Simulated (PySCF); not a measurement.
Compound: CH8BPSi.
SMILES: `CBP[SiH3]`

Torsions of this conformer, `[CH3:1][BH:2][PH:3][SiH3:4]`: C1–B2–P3–Si4 -137°.

The closed-shell ground state was solved at several levels (PySCF, density fitting, gas phase, non-relativistic). The structure is a single PBE0-D3(BJ)/def2-SVP conformer in the gas phase; no vibrational or solvent corrections.

| level | basis functions | total energy (Eh) | HOMO (eV) | LUMO (eV) | gap (eV) | dipole (D) |
| --- | --- | --- | --- | --- | --- | --- |
| CAM-B3LYP/def2-SVPD | 152 | -698.3304 | -8.44 | -0.29 | 8.15 | 0.91 |
| PBE0/pcSseg-1 | 122 | -698.2335 | -7.26 | -1.39 | 5.87 | 1.14 |

Question: Estimate the row for KT2/pcSseg-2, a basis of 270 functions; the other rows only guide the guess.

Answer: Total energy -705.2573 Eh, HOMO -6.25 eV, LUMO -2.32 eV, gap 3.93 eV, dipole 0.94 D.

Question: Over all these levels, which gives the widest orbital gap and which the narrowest?

Answer: CAM-B3LYP/def2-SVPD (range-separated hybrid) has the widest, 8.15 eV, and KT2/pcSseg-2 (GGA) the narrowest, 3.93 eV. Functional and basis both differ between the two, so the spread mixes both effects.

Question: How far do the dipole and the HOMO energy spread over the levels?

Answer: The dipole runs from 0.91 to 1.14 D (mean 1.00 D) and the HOMO from -8.44 to -6.25 eV.

Wall times with 12 atoms in the input: PBE0/pcSseg-1 NMR shielding, 12 s; KT2/pcSseg-2 NMR shielding, 42 s; TDDFT CAM-B3LYP/def2-SVPD, 52 s. They ran on one thread (processor not recorded). The times give a sense of scale, and aren't a controlled comparison.
